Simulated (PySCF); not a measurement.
Order these species by their calculated properties.

All species are isolated and taken at one optimised geometry, non-relativistic unless stated; the electronic structure was computed with PySCF and density fitting.

Dipoles, sizes and rotational constants follow the conformer. The torsions of the flexible species, by atom-mapped SMILES:
- `[SH:1][c:2]1[cH:3][cH:4][cH:5][o:6]1`: H–S1–C2–C3 180°
- `[CH3:1][NH:2][C:3](=[O:4])[C:5]#[C:6][C:7]([F:8])([F:9])[F:10]`: C1–N2–C3–O4 0°
- `[CH3:1][O:2]/[CH:3]=[CH:4]/[CH:5]([F:6])[F:7]`: C1–O2–C3–C4 -2°, C3–C4–C5–F6 21°
- `[CH2:1]=[CH:2][C:3]1=[C:4]([Cl:5])[C@@H:6]2[CH:7]=[CH:8][C@H:9]12`: C1–C2–C3–C4 178°
- `[CH3:1]/[CH:2]=[C:3]1/[CH:4][C@H:5]1[NH:6][CH:7]=[O:8]`: C4–C5–N6–C7 -156°, C5–N6–C7–O8 0°
- `[NH2:1][C:2](=[O:3])[CH+:4][CH:5][C:6]([F:7])=[C:8]([F:9])[F:10]`: N1–C2–C4–C5 180°, C2–C4–C5–C6 180°, C4–C5–C6–F7 0°, H–N1–C2–O3 0°, H–N1–C2–O3 -179°

**Question.** Rank by static isotropic polarisability, lowest first (PBE0/def2-SVPD at GFN2-xTB geometries).
A. `CC=S` (C2H4S)
B. `CNC(=O)C#CC(F)(F)F` (C5H4F3NO)
C. `C=CC1=C(Cl)[C@@H]2C=C[C@H]12` (C8H7Cl)
D. `C(/OC)=C\C(F)F` (C4H6F2O)
E. `Sc1ccco1` (C4H4OS)

**Answer.** A (47.4 au), D (56.8 au), E (69.2 au), B (76.2 au), C (105.7 au).

**Question.** Give the two extremes of that set as polarisability volumes in Å³.

**Answer.** `CC=S` (ethanethial): 7.02 Å³; `C=CC1=C(Cl)[C@@H]2C=C[C@H]12`: 15.67 Å³.

**Question.** Rank by HOMO–LUMO gap, lowest first (PBE0/def2-SVPD at GFN2-xTB geometries).
A. `CO/C=C/C(F)F` (C4H6F2O)
B. `FC(F)(C#CC(=O)NC)F` (C5H4F3NO)
C. `CC=S` (C2H4S)
D. `c1c(occ1)S` (C4H4OS)
E. `C=CC1=C(Cl)[C@@H]2C=C[C@H]12` (C8H7Cl)

**Answer.** C (4.32 eV), E (5.21 eV), D (6.14 eV), B (6.48 eV), A (7.32 eV).

**Question.** By how much do the two ends of that ranking differ?

**Answer.** By 3.00 eV, between `CO/C=C/C(F)F` and `CC=S` (ethanethial).

**Question.** Rank by lowest triplet excitation (Tamm–Dancoff), lowest first (TDA PBE0/def2-SVPD at GFN2-xTB geometries).
A. `C=CC1=C(Cl)[C@@H]2C=C[C@H]12` (C8H7Cl)
B. `c1cc(oc1)S` (C4H4OS)
C. `CO/C=C/C(F)F` (C4H6F2O)
D. `CC=S` (C2H4S)

**Answer.** D (1.95 eV), A (2.80 eV), B (3.69 eV), C (4.33 eV).

**Question.** Give the two extremes of that set in kJ/mol.

**Answer.** `CC=S` (ethanethial): 189 kJ/mol; `CO/C=C/C(F)F`: 418 kJ/mol.

**Question.** Rank by electronic spatial extent ⟨r²⟩ about the centre of nuclear charge, highest first (PBE0/def2-SVPD at GFN2-xTB geometries).
A. `C(C#CC(=O)NC)(F)(F)F` (C5H4F3NO)
B. `C=CC1=C(Cl)[C@@H]2C=C[C@H]12` (C8H7Cl)
C. `CO/C=C/C(F)F` (C4H6F2O)
D. `Sc1ccco1` (C4H4OS)
E. `CC=S` (C2H4S)

**Answer.** A (2197 bohr²), B (1369 bohr²), C (971 bohr²), D (659 bohr²), E (261 bohr²).

**Question.** Give the two extremes of that set in Å².

**Answer.** `CC=S` (ethanethial): 73 Å²; `CNC(=O)C#CC(F)(F)F`: 615 Å².

**Question.** Rank by dipole moment, lowest first (PBE0/def2-SVPD at GFN2-xTB geometries).
A. `CO/C=C/C(F)F` (C4H6F2O)
B. `Sc1ccco1` (C4H4OS)
C. `CNC(=O)C#CC(F)(F)F` (C5H4F3NO)
D. `C1(Cl)=C([C@@H]2[C@H]1C=C2)C=C` (C8H7Cl)
E. `CC=S` (C2H4S)

**Answer.** B (0.85 D), D (1.52 D), E (2.61 D), A (3.27 D), C (4.55 D).

**Question.** Rank by smallest rotational constant, highest first (GFN2-xTB).
A. `CC=S` (C2H4S)
B. `CO/C=C/C(F)F` (C4H6F2O)
C. `NC(=O)[CH+][CH]C(F)=C(F)F` ([C5H4F3NO]+) [radical]
D. `C/C=C1/[CH][C@H]1NC=O` (C6H8NO) [radical]
E. `Sc1ccco1` (C4H4OS)

**Answer.** A (5.406 GHz), E (1.745 GHz), B (1.146 GHz), D (1.021 GHz), C (0.484 GHz).

Time and hardware: 7 timed runs behind this (inputs of 7 to 16 atoms) took 3.7 s to 1.8 min of wall time each (median 49 s), on one thread of various Arm Neoverse and Intel Xeon processors (where recorded). Some hosts were shared with other jobs.
